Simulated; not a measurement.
Polarisability of the dubnium ion Db3+, [Rn] 5f14 6d2, at imaginary frequency. Method: scalar-relativistic Kohn-Sham, LB94 model potential, spin-polarised, spherical densities, finite nucleus; open shells are filled with parallel spins first (spin-orbit coupling, left out, can overturn this in heavy ions); Fermi nuclear charge, rms radius 5.96 fm (estimated from 0.836 A^(1/3) + 0.57 fm); computed with a radial shooting solver on a logarithmic mesh with Libxc functionals. Response by self-consistent Sternheimer equations with the Hartree and adiabatic LDA kernel, the relativistic mass of each level held fixed and spin-orbit coupling left out.

w (hartree),alpha1(iw) (bohr^3)
0.00266,9.251
0.0143,9.245
0.0360,9.212
0.0697,9.110
0.118,8.869
0.186,8.412
0.280,7.699
0.413,6.768
0.605,5.698
0.892,4.547
1.35,3.360
2.12,2.215
3.59,1.232
6.94,0.5125
17.5,0.1197

Static values: alpha1 = 9.251 bohr^3 (1.371 angstrom^3; uncoupled 14.90). C6 = 60.00, triple-dipole C9 = 354.3 atomic units. One-pole (London) frequency 4 C6 / (3 alpha1^2) = 0.935 hartree, against 1.282 for minus the highest occupied eigenvalue.

Cost: the calculation behind this took 2.2 s on one thread (processor not recorded).
